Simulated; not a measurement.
Values are calculated unless marked as measured or tabulated.
Pa+, 90 electrons, occupied as [Xe] 4f14 5d10 5f2 6p6 7s2 7p2 (not the ground configuration). Level of theory: scalar-relativistic Kohn-Sham, PBEsol, spin-polarised, spherical densities, finite nucleus; open shells are filled with parallel spins first (spin-orbit coupling, left out, can overturn this in heavy ions); Fermi nuclear charge, rms radius 5.6995 fm (a radial shooting solver on a logarithmic mesh with Libxc functionals).

X-ray form factor f0, the Fourier transform of the density (f0(0) = 90):

sin(theta)/lambda (1/angstrom)  f0 (electrons)
0.05                                    88.159
0.1                                     84.015
0.15                                    79.600
0.2                                     75.542
0.25                                    71.677
0.3                                     67.908
0.4                                     60.911
0.5                                     54.880
0.6                                     49.683
0.8                                     41.234
1                                       34.857
1.25                                    28.724
1.5                                     23.843
2                                       17.313

Cost: the calculation behind this needed 0.31 s (wall time) on one thread (processor not recorded).
